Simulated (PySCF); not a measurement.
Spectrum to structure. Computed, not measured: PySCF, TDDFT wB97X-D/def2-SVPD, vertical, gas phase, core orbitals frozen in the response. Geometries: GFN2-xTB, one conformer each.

```csv
state,ν̃ (cm⁻¹),f,"main configurations (H = HOMO, L = LUMO)"
S1,35980,0.0026,H-1→L (95%)
S2,42870,0.175,H→L (97%)
S3,55860,0.0001,H-2→L (92%)
S4,57990,0.178,H-3→L (96%)
S5,58200,0.016,"H→L+1 (76%), H→L+2 (17%)"
S6,62250,0.0021,"H→L+3 (50%), H→L+2 (20%)"
S7,62510,0.019,"H-1→L+1 (36%), H-1→L+3 (28%), H-1→L+2 (12%)"
S8,62830,0.0017,"H-5→L (41%), H-1→L+5 (31%), H-7→L (11%)"
```

Triplets computed (Tamm–Dancoff): 3.27, 3.82, 5.27 eV.

Question: Which candidate is it? All have the formula C6H9N.
A. `[H]/N=C\C(=C)C1CC1`
B. `C1=N[C@@H]1C1CCC1`
C. `N#CC1CCCC1`
D. `C#C[C@@H]1CCCN1`

Answer: A. Its S1, at 4.46 eV, is the lowest among the candidates; the nearest of the others has S1 at 4.92 eV. S1 is HOMO-1→LUMO (95%). Löwdin shares by element: HOMO carbon 62% or more, nitrogen 10% (atoms not listed hold the other 28%); LUMO carbon 61% or more, nitrogen 22% (atoms not listed hold the other 18%). At the same level the other candidates give, for their lowest levels:
- `C1=N[C@@H]1C1CCC1`: 4.92 eV (f 0.001); 6.79 eV (f 0.025); 7.50 eV (f 0.004); 7.85 eV (f 0.024); 8.12 eV (f 0.009); T1 4.28 eV; HOMO -9.29, LUMO 1.29 eV
- `C#C[C@@H]1CCCN1`: 6.43 eV (f 0.014); 6.60 eV (f 0.001); 6.79 eV (f 0.004); 6.91 eV (f 0.008); 7.30 eV (f 0.032); T1 5.56 eV; HOMO -8.51, LUMO 2.28 eV
- `N#CC1CCCC1`: 7.84 eV (f 0.001); 8.19 eV (f 0.005); 8.22 eV (f 0.005); 9.00 eV (f 0.018); 9.04 eV (f 0.018); T1 6.62 eV; HOMO -10.95, LUMO 1.97 eV

Conformer computed: `[H]/[N:4]=[CH:3]\[C:2](=[CH2:1])[CH:5]1[CH2:6][CH2:7]1`: C1–C2–C3–N4 -3°, C1–C2–C5–C6 -143°.

Time and hardware: 4 timed runs behind this (TDDFT wB97X-D/def2-SVPD; inputs of 16 atoms) needed 36 to 57 s of wall time each, on one thread (processor not recorded).
